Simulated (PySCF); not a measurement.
## Structure and isotropic susceptibility

Theory: PySCF 2.14.0, GIAO PBE0/def2-SVP magnetisability, rotational g tensor and spin-rotation constants, non-relativistic, gas phase. Geometry: GFN2-xTB.

Each molecule in one low-energy conformer.

Q: How does the isotropic susceptibility change along this series?
- [H]B([H])([H])<-NC (donor: NH3 to NH2Me)
- [H]B([H])([H])<-P(C)C (donor: NH3 to PMe2H)
- [H]B([H])([H])<-O1CCCC1 (donor: NH3 to THF)

A: 
```csv
molecule,"χ, cgs (10⁻⁶ cm³/mol)",magnetisability anisotropy (10⁻³⁰ J/T²)
[H]B([H])([H])<-NC,-38.7,122
[H]B([H])([H])<-P(C)C,-64.7,28
[H]B([H])([H])<-O1CCCC1,-64.5,145
```
The isotropic susceptibility is lowest for [H]B([H])([H])<-P(C)C and highest for [H]B([H])([H])<-NC.

Run times: 3 timed runs behind this (inputs of 11 to 17 atoms) took 5.7 to 35 s of wall time each, on one thread of various Arm Neoverse and Intel Xeon processors. The hosts were shared, so the times are rough.
